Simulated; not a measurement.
Valence configurations of the hassium ion Hs3+ (all share [Rn]). Calculated with a radial shooting solver on a logarithmic mesh with Libxc functionals: Dirac Kohn-Sham, PBE, spin-unpolarised, spherical densities, finite nucleus; open shells fill j = l - 1/2 first; Fermi nuclear charge, rms radius 5.97 fm (estimated from 0.836 A^(1/3) + 0.57 fm). Energies are relative to 5f14 6d4 7s1; eigenvalues in eV.

valence,E (eV),e(5f5/2),e(5f7/2),e(6d3/2),e(6d5/2),e(7p1/2)
5f14 6d4 7s1,0.000,-75.586,-71.089,-34.886,-,-
5f14 6d5,0.769,-73.492,-69.000,-33.467,-31.092,-
5f14 6d3.5 7s1.5,1.022,-76.888,-72.387,-35.735,-,-
5f14 6d3 7s2,2.196,-78.207,-73.702,-36.591,-,-
5f14 6d4 7p1,7.676,-76.613,-72.115,-35.696,-,-25.875
5f14 6d3 7s1 7p1,10.088,-79.227,-74.721,-37.388,-,-26.746
5f13.5 6d4 7s1.5,19.894,-79.961,-75.395,-36.555,-,-
5f13 6d4 7s2,41.503,-84.395,-79.760,-38.245,-,-
5f13 6d4 7s1 7p1,49.609,-85.403,-80.767,-39.045,-,-27.245
5f12 6d6 7s1,86.956,-88.747,-83.985,-38.541,-35.646,-

NIST lists [Rn] 5f14 6d4 7s1 as the ground configuration; this level of theory agrees among the configurations tried. The energies are those of spherical spin-averaged densities, not of single terms.

Time and hardware: 10 timed runs behind this needed 0.27 to 0.29 s of wall time each (median 0.28 s), on one thread (processor not recorded).
